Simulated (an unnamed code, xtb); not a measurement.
# Relative energy of two isomers of C6H8P2

We compare a, `CC1=CC(C)=PC=P1`, a singlet, with b, `CCC1=PC=PC=C1`, a singlet. Both are isolated molecules in the gas phase, relaxed with r2SCAN-D4/def2-SVP; the shapes shown needn't be the lowest conformers.

a (Å):

```yaml
atoms:
  - { symbol: C, position_ang: [-0.9675, -0.9762, 1.4311] }
  - { symbol: C, position_ang: [-0.2969, -0.7681, 0.0952] }
  - { symbol: C, position_ang: [1.0575, -0.4115, 0.0930] }
  - { symbol: C, position_ang: [1.9026, -0.1570, -0.9945] }
  - { symbol: C, position_ang: [3.3345, 0.2181, -0.7002] }
  - { symbol: C, position_ang: [-0.2252, -0.6730, -2.6427] }
  - { symbol: P, position_ang: [1.4500, -0.2301, -2.6902] }
  - { symbol: P, position_ang: [-1.3044, -0.9965, -1.3254] }
  - { symbol: H, position_ang: [-0.4304, -1.7316, 2.0290] }
  - { symbol: H, position_ang: [-0.9712, -0.0416, 2.0177] }
  - { symbol: H, position_ang: [-2.0106, -1.3079, 1.3211] }
  - { symbol: H, position_ang: [1.5245, -0.3180, 1.0880] }
  - { symbol: H, position_ang: [3.3833, 1.1590, -0.1259] }
  - { symbol: H, position_ang: [3.9221, 0.3543, -1.6202] }
  - { symbol: H, position_ang: [3.8287, -0.5582, -0.0922] }
  - { symbol: H, position_ang: [-0.6905, -0.7676, -3.6349] }
```

b (Å):

```xyz
16

C     0.4075   -0.5414    2.9479
C     0.6245    0.0650    1.5578
C    -0.2642   -0.5711    0.5109
C    -1.5986   -0.1473    0.4309
C    -2.5937   -0.6293   -0.4202
C    -0.8203   -2.3748   -1.4922
P    -2.4805   -1.8849   -1.6245
P     0.4706   -1.8272   -0.4710
H    -0.6383   -0.4237    3.2744
H     1.0557   -0.0571    3.6949
H     0.6347   -1.6193    2.9422
H     0.4231    1.1508    1.5907
H     1.6833   -0.0512    1.2697
H    -1.8895    0.6630    1.1171
H    -3.5819   -0.1603   -0.3325
H    -0.5272   -3.1747   -2.1879
```

Which of the two would you expect CCSD(T)/def2-SVP + ΔMP2/def2-TZVPP electronic energies to favour?

Too close to call at this level: CCSD(T)/def2-SVP + ΔMP2/def2-TZVPP gives E(b) − E(a) = +0.94 kcal/mol.

How the difference moves with the method:

| level | geometry | E(b) − E(a) (kcal/mol) | departure from the last row (kcal/mol) | job, with rough time for the two |
| --- | --- | --- | --- | --- |
| GFN2-xTB | GFN2-xTB | +2.50 | +1.56 | optimisation |
| HF/STO-3G | GFN2-xTB | +1.14 | +0.20 | single point, 0.48 s |
| r2SCAN-D4/def2-SVP//GFN2-xTB | GFN2-xTB | +2.32 | +1.38 | single point, 4.3 s |
| r2SCAN-D4/def2-SVP | r2SCAN-D4/def2-SVP | +2.22 | +1.28 | optimisation, 40 s |
| HF/def2-SVP | r2SCAN-D4/def2-SVP | +0.47 | −0.47 | part of the CCSD(T) run |
| MP2/def2-SVP | r2SCAN-D4/def2-SVP | +1.53 | +0.59 | part of the CCSD(T) run |
| CCSD(T)/def2-SVP | r2SCAN-D4/def2-SVP | +1.13 | +0.19 | single point |
| CCSD(T)/def2-SVP + ΔMP2/def2-TZVPP | r2SCAN-D4/def2-SVP | +0.94 |  | single point, 1.9 min |

As drawn, both hold the same kinds of bond in the same numbers. Structure a has 2 methyl groups, b 1.

The largest departure from CCSD(T)/def2-SVP + ΔMP2/def2-TZVPP is that of GFN2-xTB, 1.56 kcal/mol. The last row adds to CCSD(T) the change of the MP2 difference between the two basis sets, here −0.19 kcal/mol.

With thermal terms from frequencies at re-optimised GFN2-xTB minima (ideal gas, soft modes damped towards free rotors, one conformer each, 298.15 K, 1 atm): on the last row, ΔE + ΔZPE = +1.69, ΔH = +1.34, ΔG = +2.10 kcal/mol.

The correlated steps freeze 16 core orbitals. Codes used: unnamed code, xtb 6.7.1; the last row on 4 threads of Arm Neoverse V2 on a shared host.
